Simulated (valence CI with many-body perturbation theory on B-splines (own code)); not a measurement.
# Which ion has this spectrum?

A relativistic CI+MBPT calculation for an atom or ion with 32 electrons gives these levels (eV):

```tsv
J	Parity	E	g
0	even	0.00	
1	even	197.20	1.49
2	even	202.40	1.17
2	odd	323.12	1.53
1	odd	340.93	1.09
2	odd	389.56	0.76
2	even	403.60	1.32
1	odd	412.58	0.85
0	even	414.83	
2	odd	443.34	1.29
3	odd	444.45	1.11
2	odd	515.96	1.54
1	even	516.95	0.45
2	even	521.59	1.13
```

The energies are calculated, and their last digits are not significant.

Q: Which is it?
A. Pb50+
B. Fr55+
C. Rn54+
D. At53+

A: D. At53+, ground level (4s^2 4p1/2^2) J=0.

The run behind this took 5.5 min on one thread of Intel Xeon Platinum 8259CL (Skylake/Cascade Lake). The host was shared with other jobs.
